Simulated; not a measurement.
The structure below was handed to an optimiser as a first guess. Ge(Me)4 (intended: SMILES [CH3][Ge]([CH3])([CH3])[CH3]), reference geometry (rough xTB geometry).

```xyz
17

C     -0.2048    -1.0613    -1.6657
Ge     0.0023     0.0003     0.0011
C     -0.0768     1.9403    -0.4334
C     -1.4700    -0.4526     1.2600
C      1.7520    -0.4274     0.8408
H     -1.1527    -0.8399    -2.1496
H     -0.1752    -2.1270    -1.4504
H      0.5941    -0.8346    -2.3662
H      0.3539     2.5349     0.3697
H     -1.1067     2.2612    -0.5759
H      0.4758     2.1552    -1.3463
H     -2.4352    -0.2429     0.8069
H     -1.4410    -1.5051     1.5231
H     -1.3918     0.1279     2.1749
H      1.8424    -1.4939     1.0217
H      2.5731    -0.1241     0.1982
H      1.8605     0.0890     1.7911
```
Charge 0, spin multiplicity 1.

What does the optimisation end at, by PBE0/def2-TZVP, restricted?

After 8 energy evaluations the energy has fallen by 0.041 eV and the intended bonds are there. The end point (Td): minimum.

Final geometry:
```xyz
17

C     -0.2303    -1.0428    -1.6442
Ge    -0.0001     0.0000     0.0001
C     -0.0757     1.9129    -0.4234
C     -1.4313    -0.4474     1.2633
C      1.7373    -0.4227     0.8043
H     -1.1923    -0.8204    -2.1105
H     -0.1936    -2.1130    -1.4306
H      0.5591    -0.8105    -2.3619
H      0.0499     2.5132     0.4801
H     -1.0366     2.1703    -0.8739
H      0.7148     2.1841    -1.1264
H     -2.4094    -0.2213     0.8338
H     -1.4060    -1.5097     1.5148
H     -1.3232     0.1250     2.1869
H      1.8016    -1.4853     1.0471
H      2.5500    -0.1796     0.1167
H      1.8858     0.1473     1.7238
```

Bonds are judged by distance (1.2 times the sum of covalent radii, 1.32 for bridging hydrogen, 1.5 where pieces are held stiffly; atoms across a flat four-ring of two O, N, S or halogen bridges, and doubly bridged s-block atoms, are not joined).

The first relaxation and Hessian took very roughly 28 core-minutes.
